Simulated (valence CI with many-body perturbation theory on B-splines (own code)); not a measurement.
Forbidden lines of Fr LXXXII

Computed by configuration interaction combined with many-body perturbation theory (CI+MBPT): four valence electrons over a frozen Dirac-Fock core [He], radial functions for each j: 11 s, 11 p, 10 d, 8 f, 5 g, 2 h, with the one-electron correlation potential Σ1 (screened to all orders), the two-electron term Σ2, the three-electron term Σ3, Breit, model QED; selected single and double excitations, second order for the rest, scaled by the run's own slope (own B-spline code, finite nucleus).

The last digits are not significant, and no measured levels were compared; by estimate large intervals hold to a few tenths of a per cent, small ones and those within an open d or f shell to about a per cent. Among the levels kept, up to 1100 cm⁻¹ of a level comes from second order outside the variational space, and about a tenth of that is noise between levels of different J, which matters for small intervals.

Lines 1 to 50 of 87 in falling wavelength, among levels below 1642.4 Ry, chosen from the decays that carry over 1 % of a level's rate. Wavelengths and rates use the calculated energies. Electric multipoles are in the length gauge, E1 and E2 with the static RPA response of the core. Weak lines are less certain than strong ones. Lines between different terms over intervals too small for the method are left out, as are lines whose strength nearly cancels. The highest levels of a list are the least certain.

Levels are named by their leading jj configuration (3d3/2^4 stands for four electrons in 3d with j = 3/2), which in mixed levels can hold well under half, so a name can repeat and another be missing. Letters in brackets count levels of one name in rising energy.

| λ vac (Å) | Upper | Lower | Type | A (s⁻¹) | Branch % |
| --- | --- | --- | --- | --- | --- |
| 4.130 | (2s 2p1/2 2p3/2^2) J=2 [a] | (2s 2p1/2^2 2p3/2) J=2 | M1 | 1.85e+11 | 1.2 |
| 4.085 | (2s^2 2p1/2 2p3/2) J=1 | (2s^2 2p1/2^2) J=0 | M1 | 1.64e+11 | 100.0 |
| 4.062 | (2s^2 2p1/2 2p3/2) J=2 | (2s^2 2p1/2^2) J=0 | E2 | 1.78e+09 | 100.0 |
| 4.032 | (2s^2 2p3/2^2) J=2 | (2s^2 2p1/2 2p3/2) J=2 | M1 | 1.27e+11 | 20.9 |
| 4.010 | (2s^2 2p3/2^2) J=2 | (2s^2 2p1/2 2p3/2) J=1 | M1 | 1.26e+11 | 20.8 |
| 4.006 | (2s^2 2p3/2 3d5/2) J=4 | (2s^2 2p1/2 3d5/2) J=3 | M1 | 9.07e+10 | 1.5 |
| 3.908 | (2s^2 2p3/2^2) J=0 | (2s^2 2p1/2 2p3/2) J=1 | M1 | 2.68e+11 | 41.4 |
| 1.004 | (2s 2p1/2^2 3p1/2) J=0 | (2s 2p1/2^2 2p3/2) J=1 | M1 | 3.24e+11 | 2.7 |
| 0.9972 | (2s^2 2p3/2 3p1/2) J=2 | (2s^2 2p3/2^2) J=0 | E2 | 1.49e+12 | 9.0 |
| 0.9955 | (2s^2 2p1/2 3p1/2) J=1 | (2s^2 2p1/2 2p3/2) J=2 | E2 | 3.87e+12 | 43.6 |
| 0.9955 | (2s^2 2p1/2 3p1/2) J=1 | (2s^2 2p1/2 2p3/2) J=2 | M1 | 2.75e+11 | 3.1 |
| 0.9953 | (2s 2p1/2^2 3p1/2) J=0 | (2s 2p1/2^2 2p3/2) J=2 | E2 | 7.70e+12 | 64.6 |
| 0.9941 | (2s^2 2p1/2 3p1/2) J=1 | (2s^2 2p1/2 2p3/2) J=1 | E2 | 3.87e+12 | 43.7 |
| 0.9908 | (2s^2 2p3/2 3p1/2) J=1 | (2s^2 2p3/2^2) J=2 | E2 | 3.91e+12 | 21.3 |
| 0.9908 | (2s^2 2p3/2 3p1/2) J=1 | (2s^2 2p3/2^2) J=2 | M1 | 2.74e+11 | 1.5 |
| 0.9908 | (2s^2 2p3/2 3p1/2) J=2 | (2s^2 2p3/2^2) J=2 | E2 | 5.41e+12 | 32.6 |
| 0.9903 | (2s^2 2p1/2 3p1/2) J=0 | (2s^2 2p1/2 2p3/2) J=2 | E2 | 7.68e+12 | 50.7 |
| 0.9889 | (2s^2 2p1/2 3p1/2) J=0 | (2s^2 2p1/2 2p3/2) J=1 | M1 | 3.19e+11 | 2.1 |
| 0.9861 | (2s 2p3/2^2 3p1/2) J=0 | (2s 2p3/2^3) J=2 | E2 | 4.06e+12 | 7.2 |
| 0.9380 | (2s 2p1/2 2p3/2 3p3/2) J=4 | (2s 2p1/2 2p3/2^2) J=2 [b] | E2 | 2.34e+11 | 2.3 |
| 0.9361 | (2s^2 2p3/2 3d5/2) J=4 | (2s 2p1/2 2p3/2^2) J=2 [b] | E2 | 8.99e+10 | 1.5 |
| 0.9294 | (2s 2p1/2 2p3/2 3p3/2) J=4 | (2s 2p1/2 2p3/2^2) J=3 | E2 | 1.82e+12 | 18.1 |
| 0.9286 | (2s 2p1/2 2p3/2 3p3/2) J=0 [b] | (2s 2p1/2 2p3/2^2) J=2 [b] | E2 | 4.47e+12 | 4.9 |
| 0.9285 | (2s 2p1/2 2p3/2 3p3/2) J=3 [a] | (2s 2p1/2 2p3/2^2) J=2 [a] | E2 | 2.53e+12 | 3.5 |
| 0.9285 | (2s^2 2p3/2 3p3/2) J=2 | (2s^2 2p3/2^2) J=0 | E2 | 1.60e+12 | 6.0 |
| 0.9279 | (2p1/2^2 2p3/2 3p3/2) J=0 | (2p1/2^2 2p3/2^2) J=2 | E2 | 7.65e+12 | 1.0 |
| 0.9276 | (2s 2p1/2 2p3/2 3p3/2) J=1 [d] | (2s 2p1/2 2p3/2^2) J=2 [b] | E2 | 2.52e+12 | 1.6 |
| 0.9276 | (2s^2 2p3/2 3d5/2) J=4 | (2s 2p1/2 2p3/2^2) J=3 | E2 | 7.42e+11 | 12.1 |
| 0.9271 | (2s 2p1/2 2p3/2 3p3/2) J=1 [d] | (2s 2p1/2 2p3/2^2) J=1 [a] | E2 | 2.28e+12 | 1.5 |
| 0.9270 | (2s 2p1/2^2 3p3/2) J=2 | (2s 2p1/2^2 2p3/2) J=2 | E2 | 2.60e+12 | 1.3 |
| 0.9266 | (2s^2 2p1/2 3p3/2) J=2 | (2s^2 2p1/2 2p3/2) J=2 | E2 | 2.75e+12 | 16.2 |
| 0.9265 | (2s^2 2p1/2 3p3/2) J=1 | (2s^2 2p1/2 2p3/2) J=2 | E2 | 1.98e+12 | 15.0 |
| 0.9262 | (2s 2p1/2 2p3/2 3p3/2) J=4 | (2s 2p1/2 2p3/2^2) J=2 [a] | E2 | 1.17e+11 | 1.2 |
| 0.9257 | (2s^2 2p3/2 3p3/2) J=3 | (2s^2 2p3/2^2) J=2 | E2 | 3.15e+12 | 12.5 |
| 0.9256 | (2s^2 2p3/2 3p3/2) J=1 | (2s^2 2p3/2^2) J=2 | E2 | 3.16e+12 | 11.6 |
| 0.9254 | (2s^2 2p1/2 3p3/2) J=2 | (2s^2 2p1/2 2p3/2) J=1 | E2 | 1.20e+12 | 7.0 |
| 0.9253 | (2s^2 2p1/2 3p3/2) J=1 | (2s^2 2p1/2 2p3/2) J=1 | E2 | 1.99e+12 | 15.1 |
| 0.9206 | (2s^2 2p3/2 3p3/2) J=0 | (2s^2 2p3/2^2) J=2 | E2 | 8.03e+12 | 24.1 |
| 0.9170 | (2s 2p1/2 2p3/2 3p3/2) J=0 [b] | (2s 2p1/2 2p3/2^2) J=2 [a] | E2 | 1.09e+12 | 1.2 |
| 0.9075 | (2s 2p1/2 2p3/2 3d5/2) J=5 | (2s 2p1/2 2p3/2^2) J=3 | M2 | 3.02e+11 | 52.9 |
| 0.9075 | (2s 2p1/2 2p3/2 3d5/2) J=5 | (2s 2p1/2 2p3/2^2) J=3 | E3 | 1.75e+10 | 3.1 |
| 0.9036 | (2s^2 2p3/2 3d5/2) J=4 | (2s^2 2p3/2^2) J=2 | M2 | 2.17e+11 | 3.5 |
| 0.7581 | (2s 2p1/2 2p3/2 3p3/2) J=3 [a] | (2s 2p1/2^2 2p3/2) J=2 | E2 | 1.15e+12 | 1.6 |
| 0.7566 | (2s 2p1/2 2p3/2 3p3/2) J=4 | (2s 2p1/2^2 2p3/2) J=2 | E2 | 2.04e+12 | 20.3 |
| 0.7553 | (2s^2 2p3/2 3d5/2) J=4 | (2s 2p1/2^2 2p3/2) J=2 | E2 | 2.35e+12 | 38.5 |
| 0.7548 | (2s 2p1/2 2p3/2 3p3/2) J=1 [d] | (2s 2p1/2^2 2p3/2) J=1 | E2 | 2.61e+12 | 1.7 |
| 0.7545 | (2s^2 2p1/2 3p3/2) J=2 | (2s^2 2p1/2^2) J=0 | E2 | 4.02e+12 | 23.6 |
| 0.7544 | (2s^2 2p1/2 3p3/2) J=1 | (2s^2 2p1/2^2) J=0 | M1 | 1.93e+11 | 1.5 |
| 0.7529 | (2s^2 2p3/2 3p3/2) J=3 | (2s^2 2p1/2 2p3/2) J=2 | E2 | 2.05e+12 | 8.1 |
| 0.7528 | (2s^2 2p3/2 3p3/2) J=1 | (2s^2 2p1/2 2p3/2) J=2 | E2 | 4.41e+12 | 16.2 |

Timing: the calculation behind this took 1.8 min on one thread of Arm Neoverse V1. The host was shared with other jobs.
